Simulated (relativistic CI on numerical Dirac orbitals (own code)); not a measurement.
# Forbidden lines of Rg92+

Calculated at this level of theory: Dirac-Coulomb-Breit CI, separate exchange-only KLI orbitals for each configuration, QED by a radiative potential, unscaled Slater integrals (own radial code, finite nucleus).

CI space (outside the closed core [Ne]): 3s²3p⁶3d, 3s²3p⁵3d², 3s3p⁶3d², 3s²3p⁶4s, 3s²3p⁶4p, 3s²3p⁶4d, 3s²3p⁵3d4s, 3s²3p⁶4f, 3s²3p⁵3d4p, 3s²3p⁵3d4d, 3s²3p⁵3d4f, 3s²3p⁶5s, 3s3p⁶3d4s, 3s²3p⁶5p, 3s²3p⁶5d, 3s²3p⁶5f, 3s²3p⁶5g, 3s3p⁶3d4p, 3s3p⁶4s², 3p⁶3d²4p, 3s²3p⁵3d5s, 3p⁶3d³, 3p⁵3d⁴, 3p⁵3d³4s, 3p⁶3d²4s, 3p⁵3d²4s². Double excitations out of closed p, d and f shells are left out; levels of such configurations are missing from the list, as are those of other unlisted configurations, and high levels can miss mixing partners. These lack a partner that the ground configuration has and come out too high: 3s²3p⁵3d4p, 3s²3p⁵3d4d, 3s²3p⁵3d4f, 3s²3p⁵3d5s.

```tsv
λ vac (Å)	Lower	Upper	Type	A (s⁻¹)	log gf
2.4184	3s²3p⁶3d ²D3/2 [1]	3s²3p⁶4s ²S1/2 [64]	E2	3.66e+11	-3.19
2.4255	3s²3p⁵3d² ²G°7/2 [5]	3s²3p⁵3d4s ²F°7/2 [68]	E2	1.62e+11	-2.94
2.6815	3s²3p⁶3d ²D5/2 [7]	3s²3p⁶4s ²S1/2 [64]	E2	4.63e+11	-3.00
2.6884	3s²3p⁵3d² ²H°11/2 [11]	3s²3p⁵3d4s ²F°7/2 [68]	E2	2.25e+11	-2.71
4.4622	3s²3p⁵3d² ⁴G°11/2 [23]	3s²3p⁵3d² ²G°9/2 [55]	E2	6.71e+09	-3.70
4.4622	3s²3p⁵3d² ⁴G°11/2 [23]	3s²3p⁵3d² ²G°9/2 [55]	M1	9.81e+10	-2.53
4.4653	3s²3p⁵3d² ²D°5/2 [24]	3s²3p⁵3d² ²F°5/2 [57]	M1	2.94e+10	-3.28
4.4759	3s²3p⁵3d² ²D°5/2 [24]	3s²3p⁵3d² ²P°3/2 [56]	M1	3.86e+10	-3.33
4.4805	3s²3p⁵3d² ²F°7/2 [26]	3s²3p⁵3d² ²F°5/2 [57]	M1	9.51e+10	-2.77
4.4812	3s²3p⁵3d² ⁴G°11/2 [23]	3s²3p⁵3d² ⁴D°7/2 [54]	E2	2.03e+10	-3.31
4.4836	3s²3p⁵3d² ²H°11/2 [11]	3s²3p⁵3d² ²H°9/2 [42]	E2	6.65e+09	-3.70
4.4836	3s²3p⁵3d² ²H°11/2 [11]	3s²3p⁵3d² ²H°9/2 [42]	M1	9.73e+10	-2.53
4.4912	3s²3p⁵3d² ²G°7/2 [14]	3s²3p⁵3d² ²H°9/2 [42]	M1	5.28e+09	-3.80
4.4913	3s²3p⁵3d² ²F°7/2 [26]	3s²3p⁵3d² ²P°3/2 [56]	E2	2.12e+10	-3.59
4.4925	3s²3p⁵3d² ⁴F°9/2 [25]	3s²3p⁵3d² ²G°9/2 [55]	E2	9.93e+09	-3.52
4.4925	3s²3p⁵3d² ⁴F°9/2 [25]	3s²3p⁵3d² ²G°9/2 [55]	M1	4.81e+10	-2.84
4.4929	3s²3p⁵3d² ⁴G°9/2 [9]	3s²3p⁵3d² ⁴G°7/2 [38]	M1	8.23e+10	-2.70
4.5041	3s²3p⁵3d² ²P°3/2 [29]	3s²3p⁵3d² ²P°1/2 [58]	M1	8.74e+10	-3.27
4.5059	3s²3p⁵3d² ⁴F°7/2 [10]	3s²3p⁵3d² ⁴G°7/2 [38]	M1	2.54e+10	-3.21
4.5083	3s²3p⁵3d² ²D°5/2 [24]	3s²3p⁵3d² ⁴D°7/2 [54]	M1	1.97e+10	-3.32
4.5117	3s²3p⁵3d² ⁴F°9/2 [25]	3s²3p⁵3d² ⁴D°7/2 [54]	E2	1.07e+10	-3.58
4.5117	3s²3p⁵3d² ⁴F°9/2 [25]	3s²3p⁵3d² ⁴D°7/2 [54]	M1	4.12e+10	-3.00
4.5137	3s²3p⁵3d² ²P°1/2 [27]	3s²3p⁵3d² ²P°3/2 [56]	M1	4.04e+10	-3.31
4.5155	3s²3p⁵3d² ²S°1/2 [15]	3s²3p⁵3d² ⁴P°1/2 [41]	M1	2.94e+10	-3.75
4.5238	3s²3p⁵3d² ²G°7/2 [16]	3s²3p⁵3d² ²H°9/2 [42]	E2	7.05e+09	-3.67
4.5238	3s²3p⁵3d² ²G°7/2 [16]	3s²3p⁵3d² ²H°9/2 [42]	M1	1.12e+10	-3.46
4.5239	3s²3p⁵3d² ²F°7/2 [26]	3s²3p⁵3d² ⁴D°7/2 [54]	M1	7.61e+09	-3.73
4.5273	3s²3p⁵3d² ²G°7/2 [14]	3s²3p⁵3d² ⁴G°7/2 [38]	M1	2.18e+10	-3.27
4.5347	3s²3p⁵3d² ²G°9/2 [18]	3s²3p⁵3d² ²H°9/2 [42]	E2	9.31e+09	-3.54
4.5347	3s²3p⁵3d² ²G°9/2 [18]	3s²3p⁵3d² ²H°9/2 [42]	M1	4.66e+10	-2.84
4.5360	3s²3p⁵3d² ²P°3/2 [31]	3s²3p⁵3d² ²P°1/2 [58]	M1	7.48e+10	-3.34
4.5392	3s²3p⁵3d² ²F°7/2 [28]	3s²3p⁵3d² ²F°5/2 [57]	M1	1.33e+10	-3.61
4.5418	3s²3p⁵3d² ⁴D°5/2 [17]	3s²3p⁵3d² ⁴D°3/2 [40]	M1	6.91e+10	-3.07
4.5442	3s²3p⁵3d² ⁴S°3/2 [19]	3s²3p⁵3d² ⁴P°1/2 [41]	M1	7.21e+10	-3.35
4.5639	3s²3p⁵3d² ²F°7/2 [28]	3s²3p⁵3d² ²G°9/2 [55]	E2	8.79e+09	-3.56
4.5639	3s²3p⁵3d² ²F°7/2 [28]	3s²3p⁵3d² ²G°9/2 [55]	M1	1.46e+10	-3.34
4.5801	3s²3p⁵3d² ²P°3/2 [29]	3s²3p⁵3d² ²P°3/2 [56]	M1	2.92e+10	-3.43
4.5837	3s²3p⁵3d² ²F°7/2 [28]	3s²3p⁵3d² ⁴D°7/2 [54]	M1	5.20e+10	-2.88
4.5972	3s²3p⁵3d² ²D°5/2 [30]	3s²3p⁵3d² ²F°5/2 [57]	M1	1.40e+10	-3.57
4.6066	3s²3p⁵3d² ²F°5/2 [21]	3s²3p⁵3d² ²H°9/2 [42]	E2	6.81e+09	-3.66
4.6085	3s²3p⁵3d² ²D°5/2 [30]	3s²3p⁵3d² ²P°3/2 [56]	M1	1.84e+10	-3.63
4.6131	3s²3p⁵3d² ²P°3/2 [31]	3s²3p⁵3d² ²P°3/2 [56]	M1	3.50e+10	-3.35
4.6240	3s²3p⁵3d² ²P°1/2 [22]	3s²3p⁵3d² ⁴P°1/2 [41]	M1	4.19e+10	-3.57
4.6428	3s²3p⁵3d² ²D°5/2 [30]	3s²3p⁵3d² ⁴D°7/2 [54]	M1	4.07e+10	-2.98
4.6446	3s²3p⁵3d² ²F°5/2 [21]	3s²3p⁵3d² ⁴G°7/2 [38]	M1	1.59e+10	-3.39
```

Terms are leading LS components. Brackets give the number of a level in order of energy, since labels repeat. The list gives strong lines, with weight on those to low levels, among the lowest 400 of 949 levels, so that lines to higher ones, which can be the strongest, are missing. Levels whose partners in the same complex of configurations lie outside the list can be far off, and so can their lines. Rates are taken at the computed energies, electric ones in the length gauge.

At this charge energies of transitions that change n are usually good to better than 1 %, and those within a shell (Δn = 0) to a few per cent.

LS names give the leading component of a level, which can be under half, so a name can repeat, a term be missing and a line seem to break the LS rules.

Timing: the run behind this needed 1.5 s (wall time) on one thread of Arm Neoverse V2. The host was shared with other jobs.
